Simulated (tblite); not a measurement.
C3H3F3P (charge -1).
Z-matrix (Å and degrees, GFN2-xTB geometry), rows numbered from 1:
```
C 
P   1  1.8653
C   2  1.7570  1   99.35
F   3  1.3737  2  112.73  1   179.98
C   3  1.3480  2  134.81  1    -0.03
F   5  1.3566  3  128.31  2     0.06
F   5  1.3712  3  123.98  2   179.92
H   1  1.0889  2  111.31  3   -61.39
H   1  1.0893  2  106.60  3   179.90
H   1  1.0889  2  111.32  3    61.19
```

Method: GFN2-xTB as coded in tblite; computed harmonic values from a numerical Hessian at the method's own geometry, unscaled. Errors from tens to a few hundred cm⁻¹ against measured bands are possible. One conformer, not necessarily the lowest.

Harmonic wavenumbers (cm⁻¹): 57.8, 111.3, 154.6, 170.9, 211.5, 215.0, 299.6, 389.7, 403.6, 460.2, 624.9, 715.5, 870.9, 894.7, 959.4, 1074.6, 1101.9, 1313.3, 1480.3, 1482.8, 1654.8, 2973.0, 2977.4, 2994.1.

A = 3046, B = 1732, C = 1112 MHz; mass 126.992 u (most abundant isotopes); point group Cs, symmetry number 1.

Problem. Zero-point energy?

Solution. Half the sum of the wavenumbers: 11796 cm⁻¹ = 33.73 kcal/mol.

Problem. Entropy at 273.15 K, 1 bar (ideal gas, RRHO, classical rotation)?

Solution. Translation 40.02, rotation 28.14, vibration 20.45: S = 88.6 cal/(mol K).

Problem. And Cp and H(273.15 K) − H(0)?

Solution. Cp = 28.19 cal/(mol K), of which vibrations give 20.24 (their classical limit is 24 R = 47.7); H(273.15 K) − H(0) = 5.19 kcal/mol without the zero-point energy, 3.02 from vibrations.

Problem. Blend soft modes into free rotors: weight 1/[1 + (100 cm⁻¹/ν̃)⁴] for the oscillator and the rest for a rotor with moment μB/(μ + B), μ = h/(8π²ν), B = 10⁻⁴⁴ kg m². What vibrational entropy results?

Solution. 19.35 cal/(mol K) in place of 20.45, which changes −T·S at 273.15 K by +0.30 kcal/mol.

Problem. How do the functions run with temperature in this model?

Solution. 
```
T (K)  S (cal/(mol K))  Cp (cal/(mol K))  H − H(0) (kcal/mol)  G − H(0) (kcal/mol)  ln q(vib)
  100             66.3              17.0                 1.18                -5.44       1.12
  200             80.5              24.2                 3.27               -12.82       3.21
  300             91.3              29.5                 5.97               -21.43       5.27
  500            108.4              37.3                12.71               -41.47       9.02
  800            127.5              44.0                25.01               -77.00      13.84
 1000            137.6              46.7                34.09              -103.54      16.61
```

q(vib) and H(0) count from the zero-point level.

Problem. Which modes carry the vibrational entropy at 273.15 K?

Solution. 57.8 cm⁻¹: 4.36; 111.3 cm⁻¹: 3.08; 154.6 cm⁻¹: 2.45; 170.9 cm⁻¹: 2.26; 211.5 cm⁻¹: 1.87; 215.0 cm⁻¹: 1.84 cal/(mol K); the other 18 give 4.59 together.

Problem. What must be added to the electronic energy to get the Gibbs energy at 273.15 K and 1 bar?

Solution. ZPE + [H(273.15 K) − H(0)] − T·S = 33.73 + 5.19 − 24.20 = 14.72 kcal/mol.

Hindered rotation and anharmonicity are outside this model. Other conformers, if any are populated, would add a mixing term that is left out.
